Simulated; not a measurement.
All-electron atom: Cf25+ in [Kr] 4d10 4f14 5s1 5p6 5d6 (not the ground configuration). All-electron calculation, Dirac Kohn-Sham, PBE, spin-unpolarised, spherical densities, finite nucleus; open shells fill j = l - 1/2 first; Fermi nuclear charge, rms radius 5.84 fm (estimated from 0.836 A^(1/3) + 0.57 fm). Program: a radial shooting solver on a logarithmic mesh with Libxc functionals.

Normalised radial functions P(r) = r R(r) (large component), r in bohr:

```
   r/bohr * 5p1/2, o 5f5/2 (the largest magnitude, 1.53, reaches the edge; | marks zero, & curves that meet)
 0.002254                             o *
 0.003362                             o *
 0.005016                             o  *
 0.007543                             o    *
  0.01125                             o      *
  0.01679                             o       *
  0.02525                             o       *
  0.03766                             |o  *
  0.05618                         *   | o
  0.08449                 *           |    o
    0.126                        *    |         o
    0.188                             |            *o
   0.2828                             |         o*
   0.4218           *          o      |
   0.6293  *    o                     |
   0.9464           o       *         |
    1.412                        o   *|
    2.106                             &
```

5p1/2: eigenvalue -913.52 eV, 3 radial nodes at r = 0.0470, 0.141, 0.333 bohr, <r> = 0.581 bohr, 90 % of the charge inside 0.817 bohr. 5f5/2 (empty): eigenvalue -539.74 eV, 1 radial node at r = 0.366 bohr, <r> = 0.749 bohr, 90 % of the charge inside 1.08 bohr.

Time and hardware: the run behind this took 0.22 s (wall time) on one thread (processor not recorded).
